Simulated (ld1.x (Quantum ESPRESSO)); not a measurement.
Pseudopotential generation for Pa (Z = 91): TM, PBE, scalar-relativistic.

```
Element                 : protactinium (Pa)
Generator               : ld1.x (Quantum ESPRESSO) 7.5
Type                    : norm-conserving Troullier–Martins (Kleinman–Bylander form)
Functional              : PBE
Relativity              : scalar-relativistic
Frozen core             : [Rn]
Valence charge          : 5
Reference configuration : 5f2 6d1 7s2 7p0
Partial waves           : 7s (bound): rc 3.40 bohr; 7p (bound, empty): rc 3.50 bohr; 6d (bound): rc 4.05 bohr; 5f (bound): rc 1.90 bohr
Local potential         : all-electron potential smoothed inside 3.20 bohr (lloc = -2)
Core correction         : none
```

All-electron outer shells of the reference configuration (PBE, scalar-relativistic, ld1.x):

| shell | level (eV) | outermost node (bohr) | outermost maximum (bohr) |
| --- | --- | --- | --- |
| 6s | -45.67 | 0.80 | 1.39 |
| 6p | -22.40 | 0.91 | 1.65 |
| 7s | -4.16 | 1.79 | 3.54 |
| 6d | -2.37 | 1.10 | 2.46 |
| 5f | -2.35 | 0.45 | 1.11 |
| 7p | -1.16 | 2.27 | 5.02 |

(1) Estimate the cutoffs (Ry, on a coarse ladder) from which the occupation-weighted sum of valence levels, in a spherical-Bessel basis at the reference potential, stays within 10 and 1 mRy of its value at 400 Ry.

(2) Does the potential have ghost states?

(3) Which valence shell sets the plane-wave cutoff?

(4) Tests: 5f2 6d1 7s1 7p0; 5f2 6d1 7s0 7p0; 5f2 6d0 7s0 7p0; 5f2 6d1.5 7s1.5 7p0; 5f2 6d0 7s2 7p0; 5f2 6d0 7s2 7p1; 5f2 6d1 7s0 7p1. Which has the largest error in its energy relative to the reference configuration, and how large is it?

## Answers

(1) 80 Ry and 90 Ry.

(2) No extra level below or beside the all-electron valence levels (s, p, d, f tested). The logarithmic derivative shows an extra or strongly shifted pseudo pole above the reference energy (s near 0.57 Ry, p near 1.89 Ry).

(3) 5f: its level needs 80 Ry to come within 1 mRy, against 10 Ry for 6d.

(4) 5f2 6d0 7s0 7p0, with +620 meV (all-electron minus pseudo) on +36.30 eV.

The run behind this took 1.9 s (wall time) on one thread (processor not recorded).
